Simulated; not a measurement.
Conformer energy: PBE against PBE0 for 12 period-3 main-group species (kcal/mol; each level at its own relaxed geometries; where no basis is named, def2-TZVP; DFT functionals carry a dispersion term only where D3 is named).

```
species                                                                                                                                                                     quantity  PBE  PBE0  PBE − PBE0
---------------------------------------------------  -------------------------------------------------------------------------------------------------------------------------------  ---  ----  ----------
F3H5Si3 (SMILES F[SiH2][SiH](F)[SiH2]F), singlet     F[SiH2][SiH](F)[SiH2]F (C1) above F[SiH2][SiH](F)[SiH2]F (C1) [another conformation, F–Si–Si–F torsions 68/179° against 70/79°]  0.4   0.4        +0.1
C4H12Si (SMILES CC[SiH](C)C), singlet                                          CC[SiH](C)C (Cs) above CC[SiH](C)C (C1) [another conformation, C–C–Si–C torsions 61° against 60/177°]  0.2   0.2         0.0
C2H8OSi (SMILES CC[SiH2]O), singlet                                                   CC[SiH2]O (C1) above CC[SiH2]O (C1) [another conformation, C–Si–O–H torsions 80° against 175°]  0.4   0.4        -0.1
C2H9NSi2 (SMILES N[C@@H]1C[SiH2][SiH2]1), singlet      N[C@@H]1C[SiH2][SiH2]1 (C1) above N[C@@H]1C[SiH2][SiH2]1 (C1) [another conformation, C–C–N–H torsions 70/172° against 58/62°]  0.8   1.1        -0.3
CH6Cl2Si2 (SMILES [SiH3][C@H](Cl)[SiH2]Cl), singlet    [SiH3][C@@H](Cl)[SiH2]Cl (C1) above [SiH3][C@H](Cl)[SiH2]Cl (C1) [another conformation, Cl–C–Si–Cl torsions 70° against 178°]  1.3   1.2        +0.1
CH9NSi2 (SMILES N[SiH2]C[SiH3]), singlet                              N[SiH2]C[SiH3] (C1) above N[SiH2]C[SiH3] (C1) [another conformation, C–Si–N–H torsions 70/78° against 58/160°]  0.2   0.3         0.0
C2H5AlO (SMILES C=[CH][AlH][OH]), singlet                            [CH2][CH][AlH][OH] (Cs) above [CH2][CH][AlH][OH] (Cs) [another conformation, C–Al–O–H torsions 0° against 180°]  0.6   0.6        -0.1
C2H8Cl2Si2 (SMILES C[Si@H](Cl)C[SiH2]Cl), singlet              C[Si@H](Cl)C[SiH2]Cl (C1) above C[Si@H](Cl)C[SiH2]Cl (C1) [another conformation, C–Si–C–Si torsions 35° against 170°]  1.3   1.2         0.0
H6O3Si2 (SMILES O[SiH2]O[SiH2]O), singlet                          O[SiH2]O[SiH2]O (C2) above O[SiH2]O[SiH2]O (C1) [another conformation, O–Si–O–Si torsions 99/101° against 37/49°]  0.2   0.2         0.0
C2H6F2Si (SMILES C[SiH2]C(F)F), singlet                                      C[SiH2]C(F)F (C1) above C[SiH2]C(F)F (Cs) [another conformation, C–Si–C–F torsions 58/176° against 59°]  0.4   0.4         0.0
C2H7FSi (SMILES FCC[SiH3]), singlet                                                   FCC[SiH3] (C1) above FCC[SiH3] (Cs) [another conformation, F–C–C–Si torsions 54° against 180°]  0.8   0.8        +0.1
Al2H4O2 (SMILES [OH][AlH][O][AlH2]), singlet                         [OH][AlH][O][AlH2] (Cs) above [OH][AlH][O][AlH2] (Cs) [another conformation, H–O–Al–O torsions 180° against 0°]  0.3   0.2        +0.1
```

Over these rows PBE lies above PBE0 in 4 and below it in 3. Mean signed difference -0.01 kcal/mol (median +0.01), mean absolute 0.07 kcal/mol. Range: -0.3 (C2H9NSi2 (SMILES N[C@@H]1C[SiH2][SiH2]1), singlet) to +0.1 (F3H5Si3 (SMILES F[SiH2][SiH](F)[SiH2]F), singlet); nearest: C4H12Si (SMILES CC[SiH](C)C), singlet; CH9NSi2 (SMILES N[SiH2]C[SiH3]), singlet; C2H8Cl2Si2 (SMILES C[Si@H](Cl)C[SiH2]Cl), singlet; H6O3Si2 (SMILES O[SiH2]O[SiH2]O), singlet; C2H6F2Si (SMILES C[SiH2]C(F)F), singlet.

Energies are electronic, between relaxed structures, without zero-point terms. PBE0 is itself an approximate functional, so these are differences between two approximations. How the rows were picked: each rests on the lowest structure that PBE0 found for a species, and only if it has the bonds drawn (isomer and cluster sets apart). 191 such values of this class stand on points that pass the checks (modes over 15 cm⁻¹, clear bonding, no singlet with degenerate open orbitals and, where defined, T1 under 0.022 for singlets or 0.03 for open shells and <S²> within 0.1 of the pure value); species with a large T1 in CCSD(T) are not taken. For 182 of them PBE reaches like points (same bonds, angles within 12°, torsions within 30°, angle sums at three-coordinate atoms within 8°) that pass too; the other 9 are left out, so the spread may be understated. These 12, one a species, are a random draw from those not tabulated elsewhere. Differences are taken before rounding.

C2H5AlO (SMILES C=[CH][AlH][OH]), singlet: The multiplicity was held at 1; other spin states were not compared, and one may lie lower.
